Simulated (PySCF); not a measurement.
Isomers of C6H10S.

All values: PBE0/def2-SVPD (PySCF) at GFN2-xTB geometries, gas phase, one conformer each. Core orbitals are frozen in the response; Δα² is half the sum of the squared differences of the principal polarisabilities.

Question: Rank by HOMO energy, highest first.
A. `[CH3:1][S:2]/[CH:3]=[CH:4]\[CH:5]1[CH2:6][CH2:7]1` with C1–S2–C3–C4 180°, C3–C4–C5–C6 -145°
B. `[CH3:1][C:2](=[S:3])[CH:4]=[C:5]([CH3:6])[CH3:7]` with C1–C2–C4–C5 -179°
C. `[CH2:1]=[CH:2][CH2:3][CH:4]1[CH2:5][S:6][CH2:7]1` with C1–C2–C3–C4 -118°, C2–C3–C4–C5 178°, C3–C4–C5–S6 -133°, C4–C5–S6–C7 10°, C5–S6–C7–C4 -10°, C3–C4–C7–S6 133°
D. `[SH:1][C@H:2]1[C@@H:3]2[CH2:4][CH2:5][C@H:6]1[CH2:7]2` with H–S1–C2–C3 -165°

Answer: A (-5.75 eV), B (-5.90 eV), C (-6.26 eV), D (-6.71 eV).

Question: Rank by dipole moment, lowest first.
A. `[CH2:1]=[CH:2][CH2:3][CH:4]1[CH2:5][S:6][CH2:7]1` with C1–C2–C3–C4 -118°, C2–C3–C4–C5 178°, C3–C4–C5–S6 -133°, C4–C5–S6–C7 10°, C5–S6–C7–C4 -10°, C3–C4–C7–S6 133°
B. `[SH:1][C@H:2]1[C@@H:3]2[CH2:4][CH2:5][C@H:6]1[CH2:7]2` with H–S1–C2–C3 -165°
C. `[CH3:1][S:2]/[CH:3]=[CH:4]\[CH:5]1[CH2:6][CH2:7]1` with C1–S2–C3–C4 180°, C3–C4–C5–C6 -145°
D. `[CH3:1][C:2](=[S:3])[CH:4]=[C:5]([CH3:6])[CH3:7]` with C1–C2–C4–C5 -179°

Answer: C (1.09 D), B (1.76 D), A (2.09 D), D (3.49 D).

Question: Rank by polarisability anisotropy Δα, highest first.
A. `[CH3:1][S:2]/[CH:3]=[CH:4]\[CH:5]1[CH2:6][CH2:7]1` with C1–S2–C3–C4 180°, C3–C4–C5–C6 -145°
B. `[CH3:1][C:2](=[S:3])[CH:4]=[C:5]([CH3:6])[CH3:7]` with C1–C2–C4–C5 -179°
C. `[SH:1][C@H:2]1[C@@H:3]2[CH2:4][CH2:5][C@H:6]1[CH2:7]2` with H–S1–C2–C3 -165°
D. `[CH2:1]=[CH:2][CH2:3][CH:4]1[CH2:5][S:6][CH2:7]1` with C1–C2–C3–C4 -118°, C2–C3–C4–C5 178°, C3–C4–C5–S6 -133°, C4–C5–S6–C7 10°, C5–S6–C7–C4 -10°, C3–C4–C7–S6 133°

Answer: A (9.30 Å³), B (8.71 Å³), D (4.61 Å³), C (3.36 Å³).

All values together:

```csv
SMILES,μ (D),HOMO (eV),LUMO (eV),α (Å³),Δα (Å³)
C=CCC1CSC1,2.09,-6.26,0.01,13.30,4.61
CC(=S)C=C(C)C,3.49,-5.90,-2.19,14.92,8.71
S[C@H]1[C@@H]2CC[C@H]1C2,1.76,-6.71,0.35,12.62,3.36
CS/C=C\C1CC1,1.09,-5.75,0.32,14.35,9.30
```

Conformers: `[CH2:1]=[CH:2][CH2:3][CH:4]1[CH2:5][S:6][CH2:7]1` with C1–C2–C3–C4 -118°, C2–C3–C4–C5 178°, C3–C4–C5–S6 -133°, C4–C5–S6–C7 10°, C5–S6–C7–C4 -10°, C3–C4–C7–S6 133°; `[CH3:1][C:2](=[S:3])[CH:4]=[C:5]([CH3:6])[CH3:7]` with C1–C2–C4–C5 -179°; `[SH:1][C@H:2]1[C@@H:3]2[CH2:4][CH2:5][C@H:6]1[CH2:7]2` with H–S1–C2–C3 -165°; `[CH3:1][S:2]/[CH:3]=[CH:4]\[CH:5]1[CH2:6][CH2:7]1` with C1–S2–C3–C4 180°, C3–C4–C5–C6 -145°.

Run times: 4 timed runs behind this (TDDFT PBE0/def2-SVPD; inputs of 17 atoms) took 24 s to 1.8 min of wall time each, on one thread of Intel Xeon 6975P-C or Intel Xeon Platinum 8259CL (where recorded). Some hosts were shared, so the times are rough.
